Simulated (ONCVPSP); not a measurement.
**How hard is this protactinium ONCV potential?**

```json
{
 "Element": "protactinium (Pa)",
 "Generator": "ONCVPSP 4.0.1",
 "Type": "optimised norm-conserving Vanderbilt (ONCV)",
 "Functional": "PBE",
 "Relativity": "scalar-relativistic",
 "Frozen core": "[Xe] 4f14 5d10",
 "Valence charge": "13",
 "Reference configuration": "5f2 6s2 6p6 6d1 7s2",
 "Partial waves": "6s+7s: rc 2.15 bohr, ncon 4, nbas 7, qcut 4.5 1/bohr, 2 projectors; 6p: rc 2.25 bohr, ncon 3, nbas 7, qcut 5.1 1/bohr, 2 projectors, debl 0.5 Ha; 6d: rc 3.50 bohr, ncon 5, nbas 10, qcut 3.5 1/bohr, 1 projector; 5f: rc 1.50 bohr, ncon 4, nbas 7, qcut 11.5 1/bohr, local",
 "Local potential": "the f channel",
 "Core correction": "Teter function, fcfact 3.5, rcfact 1.65"
}
```

In the p channel the program set the typed energies aside and used -0.823, 0.250 Ha.

Question: For each optimised wave give the share of its norm inside rc, the residual kinetic energy above qcut (Ha) and the cutoffs (Ha) for errors of 10, 1, 0.1 and 0.01 mHa per electron.

Answer:

| wave | norm inside rc | residual KE | 10 mHa | 1 mHa | 0.1 mHa | 0.01 mHa |
| --- | --- | --- | --- | --- | --- | --- |
| 6s | 0.903 | 5.2e-04 | 7.1 | 9.4 | 23.1 | 30.1 |
| 7s | 0.053 | 2.8e-04 | 5.9 | 8.7 | 13.8 | 29.3 |
| 6p | 0.766 | 1.8e-05 | 5.6 | 9.3 | 11.4 | 17.9 |
| p projector 2 | 0.121 | 2.3e-05 | 4.0 | 9.4 | 11.7 | 15.9 |
| 6d | 0.629 | 1.1e-05 | 3.1 | 4.3 | 5.2 | 6.3 |
| 5f | 0.550 | 6.1e-07 | 38.4 | 47.2 | 54.3 | 59.8 |

The occupied waves need 47 Ha and 54 Ha for 1 and 0.1 mHa. Note: ghosts flagged at negative energy: s at -199.9 eV, p at -46.5 eV, d at -22.9 eV; no localised positive-energy state flagged. A true bound ghost makes a file unfit for plane-wave use. 2 of 4 tests not solved or not reliable.

Run time: the ONCVPSP run behind this took 8.6 s on one thread (processor not recorded).
